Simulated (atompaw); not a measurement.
**Scattering properties, PAW (atompaw) potential for bromine (Br)**

```
Element                 : Br
Generator               : atompaw 4.2.0.5
Type                    : PAW
Functional              : PBEsol
Relativity              : scalar-relativistic
Frozen core             : [Ar]
Valence charge          : 17
Reference configuration : 3d10 4s2 4p4 (charge +1)
Partial waves           : 4s (bound); 4s channel at 0.65 Ry; 4p (bound); 4p channel at 1.6 Ry; 3d (bound); 3d channel at -5.25 Ry
Local potential         : ultrasoft scheme with l = 3 at 0.5 Ry, radius 1.20 bohr
Core correction         : smooth core density matched at 0.80 bohr
Augmentation charge     : sinc compensation charge, radius 1.40 bohr; PAW radius 1.45 bohr; waves and projectors: bloechl
```

The phase is arctan(r·u′/u) with u = r·R(r), unwrapped; energies in Ry, scanned from -8 to 5 Ry. A pole is an energy at which the radial function vanishes at the test radius. The pseudo phase is shifted by a multiple of π to meet the all-electron one at the reference energy, and phase errors are pseudo minus all-electron; the curves can meet again beyond the range given. Levels narrower than the energy grid can be missing from the lists of poles.

Q: For each channel, where are the poles, and over which energies does the pseudopotential scatter like the atom?

A:

| channel | radius (bohr) | reference energy (Ry) | poles, all-electron | poles, pseudo | unbroken range about the reference energy with phases within 0.05 rad | phase error 1 Ry above the reference energy (rad) |
| --- | --- | --- | --- | --- | --- | --- |
| s | 1.45 | -2.23 | none | -5.06 | above -4.8 | +0.000 |
| p | 1.45 | -1.28 | none | -3.44 | above -3.3 | +0.000 |
| d | 1.45 | -5.73 | -5.46 | -5.46 | below 1.7 | +0.000 |

Note: ghost states, extra bound levels that the all-electron valence spectrum of the same l lacks: s at -69.0 eV, p at -46.9 eV. A true bound ghost makes a file unfit for plane-wave use.

Phases in the p channel:

```csv
E (Ry),all-electron,pseudo
-8.00,1.282,4.412
-7.52,1.268,4.399
-7.04,1.253,4.384
-6.56,1.236,4.367
-6.08,1.216,4.347
-5.60,1.192,4.323
-5.12,1.165,4.295
-4.64,1.133,4.261
-4.16,1.093,4.217
-3.68,1.043,4.144
-3.20,0.980,1.006
-2.72,0.897,0.903
-2.24,0.785,0.787
-1.76,0.630,0.630
-1.28,0.413,0.413
-0.80,0.123,0.123
-0.32,-0.215,-0.214
0.16,-0.535,-0.535
0.64,-0.790,-0.789
1.12,-0.974,-0.974
1.60,-1.107,-1.107
2.08,-1.204,-1.203
2.56,-1.276,-1.276
3.04,-1.333,-1.333
3.52,-1.379,-1.378
4.00,-1.416,-1.415
4.48,-1.447,-1.445
4.96,-1.474,-1.472
```

Cost: the atompaw run behind this took 4 s on one thread (processor not recorded).
